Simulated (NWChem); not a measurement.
System: C2H2F2O2; SMILES FC1(F)OCO1

```xyz
8

F      0.0000    -1.0747    -1.1609
C      0.0000     0.0000    -0.3609
F      0.0000     1.0747    -1.1609
O     -1.0275     0.0000     0.5757
C      0.0000     0.0000     1.5798
O      1.0275     0.0000     0.5757
H      0.0000    -0.9106     2.1861
H      0.0000     0.9106     2.1861
```
Atoms are numbered in this order, from 1.

Computed with NWChem. All runs use the structure optimised with B3LYP/6-31G* (spherical d).

For level PBE/cc-pVTZ:

* **highest occupied level (eV)**: -7.56
* **dipole (D)**: 2.34

Problem. Estimate the same quantities for level PBE/cc-pVDZ.

Solution. The highest occupied level (eV) is -7.28 and the dipole (D) comes out as 2.20.
